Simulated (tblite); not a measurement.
C5H7O2S (doublet state).
Atom-mapped SMILES: `[CH2:1][C:2](=[S:3])[CH2:4][C:5](=[O:6])[O:7][CH3:8]` (hydrogens: H9, H10 on C1; H11, H12 on C4; H13, H14, H15 on C8)
Bond orders are those of one Lewis drawing.

Computed with GFN2-xTB (tblite), gas phase: L-BFGS steps from a force-field or distance-geometry start until the largest atomic force falls under 0.01 eV/Å.

Step 87: E = -696.5135 eV
```
atom  x, y, z in Å  |  force x, y, z in eV/Å
C1     -2.5653    0.1006    0.2731   -0.008  -0.005  -0.033
C2     -1.8881   -0.2894   -0.8183    0.019   0.018  -0.010
S3     -2.5263   -0.0342   -2.3982    0.036  -0.011   0.031
C4     -0.5360   -0.9448   -0.7335    0.014   0.016   0.007
C5      0.4685   -0.0491   -0.0228    0.002   0.020   0.016
O6      0.2449    0.5962    0.9659    0.047  -0.040  -0.055
O7      1.6529   -0.0891   -0.6381   -0.069   0.004   0.060
C8      2.6997    0.6674   -0.0389   -0.024  -0.016  -0.026
H9     -2.1626   -0.0432    1.2599   -0.009  -0.001   0.001
H10    -3.5148    0.5972    0.1815   -0.026   0.004   0.028
H11    -0.1549   -1.1929   -1.7234    0.017   0.000  -0.005
H12    -0.6115   -1.8635   -0.1441   -0.010   0.003  -0.003
H13     2.9081    0.2912    0.9656    0.001   0.019  -0.030
H14     3.5648    0.5418   -0.6846    0.008   0.014   0.021
H15     2.4163    1.7199    0.0289    0.004  -0.024  -0.001
```

Step 88: E = -696.5140 eV
```
atom  x, y, z in Å  |  force x, y, z in eV/Å
C1     -2.5671    0.1043    0.2697   -0.007  -0.009  -0.025
C2     -1.8870   -0.2876   -0.8190    0.036   0.017  -0.012
S3     -2.5177   -0.0318   -2.4019    0.033  -0.007   0.035
C4     -0.5363   -0.9465   -0.7305    0.014   0.001   0.011
C5      0.4701   -0.0571   -0.0148   -0.028   0.043   0.062
O6      0.2520    0.5704    0.9869    0.040  -0.043  -0.073
O7      1.6484   -0.0822   -0.6393   -0.038  -0.012   0.022
C8      2.6984    0.6721   -0.0430   -0.028  -0.015  -0.029
H9     -2.1696   -0.0434    1.2581   -0.002   0.003   0.001
H10    -3.5145    0.6044    0.1763   -0.026   0.001   0.020
H11    -0.1537   -1.1946   -1.7200    0.015   0.004   0.000
H12    -0.6140   -1.8657   -0.1418   -0.025   0.002  -0.010
H13     2.9082    0.2989    0.9621   -0.004   0.015  -0.033
H14     3.5606    0.5415   -0.6916    0.013   0.020   0.028
H15     2.4178    1.7254    0.0215    0.007  -0.019   0.002
```

Step 89: E = -696.5144 eV
```
atom  x, y, z in Å  |  force x, y, z in eV/Å
C1     -2.5703    0.1075    0.2665    0.000  -0.013  -0.017
C2     -1.8856   -0.2856   -0.8191    0.034   0.016  -0.003
S3     -2.5078   -0.0306   -2.4052    0.023   0.000   0.026
C4     -0.5367   -0.9484   -0.7269    0.014  -0.003   0.011
C5      0.4709   -0.0647   -0.0059    0.004   0.027  -0.010
O6      0.2585    0.5471    1.0056    0.026  -0.011  -0.017
O7      1.6441   -0.0746   -0.6421   -0.047  -0.016   0.029
C8      2.6975    0.6764   -0.0479   -0.023  -0.015  -0.025
H9     -2.1772   -0.0426    1.2562    0.005   0.004   0.006
H10    -3.5168    0.6097    0.1726   -0.016  -0.005   0.005
H11    -0.1530   -1.1953   -1.7165    0.018   0.009   0.007
H12    -0.6172   -1.8685   -0.1404   -0.037  -0.004  -0.007
H13     2.9082    0.3050    0.9577   -0.010   0.008  -0.033
H14     3.5587    0.5415   -0.6973    0.009   0.019   0.027
H15     2.4224    1.7310    0.0153   -0.001  -0.014  -0.001
```

Step 90: E = -696.5147 eV
```
atom  x, y, z in Å  |  force x, y, z in eV/Å
C1     -2.5704    0.1128    0.2616   -0.001  -0.009   0.009
C2     -1.8815   -0.2825   -0.8207    0.027   0.015   0.009
S3     -2.4938   -0.0252   -2.4090    0.013   0.007   0.003
C4     -0.5368   -0.9538   -0.7222    0.005  -0.011   0.018
C5      0.4719   -0.0766    0.0043    0.009   0.073   0.090
O6      0.2671    0.5095    1.0344    0.057  -0.070  -0.144
O7      1.6363   -0.0621   -0.6483   -0.064  -0.002   0.049
C8      2.6935    0.6842   -0.0552   -0.014  -0.012  -0.017
H9     -2.1820   -0.0419    1.2530    0.002   0.008  -0.003
H10    -3.5147    0.6206    0.1668    0.007  -0.019  -0.007
H11    -0.1509   -1.2031   -1.7105    0.019   0.016   0.012
H12    -0.6270   -1.8734   -0.1362   -0.037  -0.001  -0.007
H13     2.9030    0.3145    0.9511   -0.015  -0.001  -0.025
H14     3.5547    0.5442   -0.7035    0.005   0.016   0.021
H15     2.4263    1.7408    0.0070   -0.014  -0.011  -0.007
```

**Question.** Estimate the geometry and energy of step 91. (The exact step hangs on the optimiser's Hessian estimate; all steps are aligned on step 90, rigid shifts and turns removed.)

**Answer.** E = -696.5149 eV, largest force 0.105 eV/Å
```
atom  x, y, z in Å  |  force x, y, z in eV/Å
C1     -2.5721    0.1128    0.2600    0.002   0.005   0.044
C2     -1.8793   -0.2790   -0.8212    0.006  -0.002   0.019
S3     -2.4867   -0.0258   -2.4099   -0.012   0.024  -0.042
C4     -0.5363   -0.9530   -0.7211   -0.013  -0.033   0.005
C5      0.4710   -0.0776    0.0067    0.000  -0.006   0.020
O6      0.2694    0.5035    1.0374   -0.009   0.039   0.052
O7      1.6317   -0.0605   -0.6459    0.069  -0.020  -0.077
C8      2.6920    0.6844   -0.0580    0.004   0.001   0.012
H9     -2.1839   -0.0421    1.2517    0.006   0.004  -0.006
H10    -3.5178    0.6199    0.1701    0.029  -0.030  -0.035
H11    -0.1467   -1.2036   -1.7079    0.002   0.026   0.015
H12    -0.6322   -1.8730   -0.1373   -0.027  -0.006   0.007
H13     2.9041    0.3170    0.9477   -0.018  -0.016   0.004
H14     3.5543    0.5439   -0.7046   -0.010   0.004  -0.003
H15     2.4281    1.7412    0.0048   -0.027   0.010  -0.014
```

The energy changes by -0.0002 eV. The first-order estimate −F·Δx gives -0.0012 eV and the mean of the old and new forces, exact on a quadratic surface, -0.0002 eV. The step makes an angle of 72° with the force vector and moves no atom by more than 0.007 Å.

The cost below is that of the whole relaxation. Time: 0.9 s of wall time. Hardware: AMD EPYC 7B13, one thread, no GPU, shared host with 128 logical CPUs at a one-minute load of 14.
